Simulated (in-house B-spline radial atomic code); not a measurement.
## RPA and G0W0 on r2SCAN: Lv⁺

Configuration [Rn] 5f14 6d10 7s2 7p3, highest spin, mean-field start r2SCAN. Computed with a B-spline radial code for spherical atoms: all electrons, scalar-relativistic (spin-free one-electron X2C), finite nucleus, each spin shell either full or empty, empty states to l = 9 with an (l + 1/2)⁻⁴ tail; G0W0 by contour deformation at full frequency.

The configuration is carried over from the isoelectronic series.

Without the two-electron picture change, the correlation of inner shells comes somewhat too large for so heavy an element.

Spin-orbit coupling, left out, splits p levels strongly here.

Command:
```bash
python run_gw.py task.json out
```
Settings (radii: box in bohr, nucleus in fm):
```
Z                        116
electrons                115
configuration            [Rn] 5f14 6d10 7s2 7p3
hamiltonian              x2c
method                   r2scan
lmax                     9
rms_radius               6.12259
spin_polarised           True
box_radius               23.78
intervals                69
```

Cost of the run: 21 s on 1 thread of Arm Neoverse N1, on a shared host.

Energies (hartree):

```tsv
term	value
mean-field total	-51793.05376
Hartree-Fock functional on these orbitals	-51776.91948
direct second order	-12.73
second-order exchange	3.0367
SOSEX correction	2.8869
```

(1) What is the RPA correlation energy, and what remains with SOSEX?

Quasi-particle levels (eV):

| level | occupied | mean field | Σx - vxc | Σc | QP weight | G0W0 |
| --- | --- | --- | --- | --- | --- | --- |
| 7p up | yes | -13.379 | -3.32 | ? | ? | ? |
| 7s down | yes | -28.242 | -3.58 | -1.13 | 0.880 | -32.95 |
| 7p down | no | -10.128 | 4.43 | -2.24 | 0.927 | -7.945 |

G0W0 = mean field + (Σx - vxc) + Σc, with Σc (partial-wave tail included) taken at the quasi-particle energy. Only the outer levels were computed. Levels of low weight are left out.

(2) Where does G0W0 put 7p up?

Results:

(1) RPA gives -11.246 hartree (-2.66 eV per electron); RPA + SOSEX gives -8.3588, and the second-order doubles -9.6934 hartree (no singles). SOSEX takes back 26 % of the RPA value.

(2) At -17.167 eV, with Σc = -0.47 eV and a quasi-particle weight of 0.924.
